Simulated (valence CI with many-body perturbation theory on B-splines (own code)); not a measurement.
# Hs XCV: what the settings do

Calculated by configuration interaction combined with many-body perturbation theory (CI+MBPT): four valence electrons over a frozen Dirac-Fock core [Ne], a basis of 6 s, 6 p, 5 d, 3 f, 1 g functions for each j, with the one-electron correlation potential Σ1 (screened to all orders), the two-electron term Σ2, the three-electron term Σ3, Breit, model QED; selected single and double excitations, second order for the rest, scaled by the run's own slope (own B-spline code, finite nucleus).

The last digits are not significant, and no measured levels were compared; by estimate large intervals hold to a few tenths of a per cent, small ones and those within an open d or f shell to about a per cent.

The reference run has the lowest level (3s^2 3p1/2^2) J=0 and an ionisation energy of 17464.2 eV. Its largest variational space holds 10000 state functions.

Levels are named by their leading jj configuration (3d3/2^4 stands for four electrons in 3d with j = 3/2), which in mixed levels can hold well under half, so a name can repeat and another be missing.

Changed runs:
A. correlating orbitals by l 3 3 3 2 1 → 4 4 3 0 0
B. logarithmic knot step 0.27 → 0.2; shift of the energy in Σ1 (hartree) 0 → -160.067
C. QED terms on → off
D. correlating orbitals by l 3 3 3 2 1 → 0 0 0 0 0 (bad on purpose)

Excitation energies of the reference run in eV, and shifts in cm⁻¹:

```
                 Level  Reference      A      B        C      D
(3s^2 3p1/2 3p3/2) J=1     2423.7   -798   -628    +1084  -4269
(3s^2 3p1/2 3p3/2) J=2     2436.4   -149   -627    +1199  -3765
(3s 3p1/2^2 3p3/2) J=2     2743.1   -533   -266  +132876  -4426
(3s 3p1/2^2 3p3/2) J=1     2776.0   +546   -336  +105560  -3414
(3s^2 3p1/2 3d3/2) J=2     2779.9  +1540   -493   +49330  -3733
(3s^2 3p1/2 3d3/2) J=1     2870.3  +3150   -426   +77218  -1639
(3s 3p1/2^2 3d3/2) J=1     3108.0  +1951   -130  +181396  -3527
(3s 3p1/2^2 3d3/2) J=2     3121.3  +2516   -130  +181278  -3212
(3s^2 3p1/2 3d5/2) J=2     3275.0  +1975   -722   +37470  -4203
(3s^2 3p1/2 3d5/2) J=3     3279.7  +2770   -724   +36964  -3394
(3s 3p1/2^2 3d5/2) J=3     3595.7  +2588   -352  +173526  -4046
(3s 3p1/2^2 3d5/2) J=2     3620.7  +3574   -352  +173666  -2914
Ionisation energy (eV)    17464.2  -0.22  -0.23     +5.0   -1.4
```

Cost: 5 timed runs behind this needed 6.5 to 11 s of wall time each (median 9.5 s), on one thread of Arm Neoverse V2. The hosts were shared with other jobs.
